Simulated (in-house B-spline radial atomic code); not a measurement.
A run on Dy⁻ that did not converge. Method: scalar-relativistic (X2C) CAM-B3LYP, spin-polarised, spherical fractional occupations, Fermi nucleus of rms radius 5.2218 fm; computed with a B-spline radial code for spherical atoms.

Command:
```bash
python run_scf.py task.json out
```
Settings (nuclear radius in fm, mass in u):
```
Z                66
configuration    [Xe] 4f11 6s2
hamiltonian      x2c
method           camb3lyp
spin_polarised   True
nucleus          fermi
rms_radius       5.2218
atomic_mass      163.92918
speed_of_light   137.035999084
```

First and last ten iterations of the last attempt (damped for 15 steps, keeping 80 % of the old Fock matrix, then DIIS):
```
 iter        energy (Eh)    residual
    1      -12103.355875    7.77e-01
    2      -12101.714722    1.45e+00
    3      -12128.764747    9.30e-01
    4      -12143.514901    5.68e-01
    5      -12150.975943    3.61e-01
    6      -12154.436667    2.35e-01
    7      -12155.910807    1.50e-01
    8      -12156.513402    8.90e-02
    9      -12156.779937    6.21e-02
   10      -12156.929805    4.69e-02
  111      -12152.653068    2.02e-01
  112      -12152.712088    2.01e-01
  113      -12152.644708    2.02e-01
  114      -12152.474255    2.06e-01
  115      -12152.521227    2.04e-01
  116      -12152.473864    2.06e-01
  117      -12152.451644    2.07e-01
  118      -12156.459635    9.49e-02
  119      -12156.417627    9.81e-02
  120      -12152.442326    2.08e-01
 not converged after 120 iterations
```

The smallest residual met was 4.7e-02; the threshold is about 7e-07. No energy from this run should be used.Radii and densities under X2C are those of the two-component orbitals, without the picture-change correction, which makes inner s shells of heavy atoms about 5 % too small.

Run time: the run behind this lasted 31 s of wall time on one thread (processor not recorded).
